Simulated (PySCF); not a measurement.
**Field gradients at the hydrogen positions**

Compound: C2H10GeO3Si.
Numbering: `[CH3:1][O:2][SiH2:3][O:4][CH2:5][O:6][GeH3:7]` (hydrogens: H8, H9, H10 on C1; H11, H12 on Si3; H13, H14 on C5; H15, H16, H17 on Ge7)

Geometry (PBE0-D3(BJ)/def2-SVP, Å), atoms numbered from 1 in this order:
```xyz
17
C2H10GeO3Si angstrom
C     -3.167    0.123    0.402
O     -2.271   -0.258   -0.606
Si    -0.832    0.497   -0.924
O      0.215    0.355    0.372
C      0.806   -0.853    0.772
O      1.918   -1.164    0.016
Ge     3.182    0.093   -0.217
H     -2.743   -0.036    1.410
H     -3.455    1.187    0.319
H     -4.080   -0.485    0.314
H     -1.016    1.965   -1.083
H     -0.303   -0.171   -2.138
H      0.094   -1.694    0.672
H      1.062   -0.730    1.843
H      2.746    1.090   -1.303
H      4.406   -0.712   -0.672
H      3.419    0.801    1.130
```

Level: PBE0/pcSseg-1 (PySCF, non-relativistic); Q(2H) = 0.00286 b; rigid geometry, the same for H and D, with no vibrational averaging.

Question: Rank these positions by the coupling χzz of a deuteron there, largest first.
A. H12 (Si–H hydrogen)
B. H15 (Ge–H hydrogen)
C. H13 (methylene hydrogen)
D. H10 (methyl hydrogen)
E. H8 (methyl hydrogen)

Answer: D (191 kHz), E (186 kHz), C (178 kHz), A (95 kHz), B (89 kHz).

Question: Tabulate Vzz, the asymmetry η and χzz = 234.96 MHz × Q × Vzz for every hydrogen position.

Answer: 
```json
{"atom": "H8", "bonded to": "C1", "bond length (Å)": "1.104", "Vzz (au)": "0.2766", "η": "0.08", "χzz (kHz)": "186"}
{"atom": "H9", "bonded to": "C1", "bond length (Å)": "1.106", "Vzz (au)": "0.2745", "η": "0.09", "χzz (kHz)": "184"}
{"atom": "H10", "bonded to": "C1", "bond length (Å)": "1.100", "Vzz (au)": "0.2846", "η": "0.07", "χzz (kHz)": "191"}
{"atom": "H11", "bonded to": "Si3", "bond length (Å)": "1.488", "Vzz (au)": "0.1386", "η": "0.02", "χzz (kHz)": "93"}
{"atom": "H12", "bonded to": "Si3", "bond length (Å)": "1.484", "Vzz (au)": "0.1411", "η": "0.01", "χzz (kHz)": "95"}
{"atom": "H13", "bonded to": "C5", "bond length (Å)": "1.106", "Vzz (au)": "0.2646", "η": "0.04", "χzz (kHz)": "178"}
{"atom": "H14", "bonded to": "C5", "bond length (Å)": "1.108", "Vzz (au)": "0.2646", "η": "0.03", "χzz (kHz)": "178"}
{"atom": "H15", "bonded to": "Ge7", "bond length (Å)": "1.538", "Vzz (au)": "0.1325", "η": "0.03", "χzz (kHz)": "89"}
{"atom": "H16", "bonded to": "Ge7", "bond length (Å)": "1.534", "Vzz (au)": "0.1344", "η": "0.03", "χzz (kHz)": "90"}
{"atom": "H17", "bonded to": "Ge7", "bond length (Å)": "1.540", "Vzz (au)": "0.1307", "η": "0.04", "χzz (kHz)": "88"}
```

Question: Average by the element that carries the hydrogen.

Answer: on C: 183 kHz over 5 positions, mean bond length 1.105 Å; on Si: 94 kHz over 2 positions, mean bond length 1.486 Å; on Ge: 89 kHz over 3 positions, mean bond length 1.537 Å.

Question: A static deuteron (I = 1) shows a doublet split by (3/2)χ, (3/4)χ(1 + η) and (3/4)χ(1 − η) with the field along z, y and x of the gradient. What are these for H10?

Answer: With |χ| = 191.2 kHz and η = 0.071: 287, 154 and 133 kHz, to first order and without motion.

Isolated species at its PBE0-D3(BJ)/def2-SVP geometry (one conformer only). The calculation is non-relativistic, for germanium too. The basis is small and wasn't made for field gradients, so the couplings can be 20 % off.

Cost: the PBE0/pcSseg-1 NMR shielding run behind this (17 atoms in its input) took 48 s (wall time) on one thread of Arm Neoverse V1, with a peak memory of 1.1 GiB. The host was shared with other jobs.
